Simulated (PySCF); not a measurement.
## `C([C@]1(S)[C@H](C)[GeH2][CH2]1)#N`, C$_{5}$H$_{9}$GeNS

Geometry:
```csv
atom,x (Å),y (Å),z (Å)
C1,-1.883,-0.474,0.672
C2,-0.806,0.570,0.425
Ge3,-0.962,1.436,-1.366
C4,0.383,0.000,-1.606
C5,0.562,-0.025,-0.065
S6,1.828,1.193,0.472
C7,0.890,-1.338,0.484
N8,1.124,-2.395,0.896
H9,-2.057,-1.114,-0.208
H10,-2.837,0.014,0.918
H11,-1.614,-1.138,1.509
H12,-0.681,1.207,1.313
H13,-2.310,1.220,-2.080
H14,-0.482,2.884,-1.520
H15,1.306,0.145,-2.181
H16,-0.113,-0.919,-1.954
H17,2.844,0.683,-0.258
```

Theory: TDDFT BHandHLYP/def2-SVPD circular dichroism and optical rotation, one conformer, gas phase (PySCF 2.14.0). Geometry: PBE0-D3(BJ)/def2-SVP.

The molecule is flexible and this is one conformer; a measurement averages over conformers. The calculation is non-relativistic, which matters for the atoms heavier than Zn.

Draw the ECD and absorption spectra from the lowest 16 states, each a Gaussian of half-width 0.25 eV at 1/e height.


```csv
E (eV),λ (nm),Δε (L mol⁻¹ cm⁻¹),ε (L mol⁻¹ cm⁻¹)
5.08,244,-0.09,0.914
5.18,239,-0.40,3.86
5.28,235,-1.23,11.8
5.38,230,-2.73,26.3
5.48,226,-4.41,42.5
5.58,222,-5.18,49.9
5.68,218,-4.41,42.5
5.78,214,-2.73,26.4
5.88,211,-1.23,12.6
5.98,207,-0.41,9.86
6.08,204,-0.14,33.7
6.18,201,-0.20,130
6.28,197,-0.56,374
6.38,194,-1.33,786
6.48,191,-2.73,1210
6.58,188,-5.35,1400
6.68,186,-10.40,1350
6.78,183,-19.15,1490
6.88,180,-31.08,2340
6.98,178,-42.07,4090
7.08,175,-45.90,6260
7.18,173,-39.62,8030
7.28,170,-25.62,8860
7.38,168,-8.17,8700
7.48,166,+7.96,7790
7.58,164,+16.46,6620
7.68,161,+13.68,5980
7.78,159,+3.16,6720
7.88,157,-7.12,8930
7.98,155,-10.23,11400
8.08,153,-3.91,12000
```
Δε uses R in velocity form, ε uses f in length form. Only the states computed contribute, so the short-wavelength end is incomplete.

Run time: the PySCF run behind this (17 atoms in its input) needed 3.5 min of wall time on one thread of Arm Neoverse V1, with a peak memory of 1.2 GiB. The host was shared with other jobs, which can slow a run.
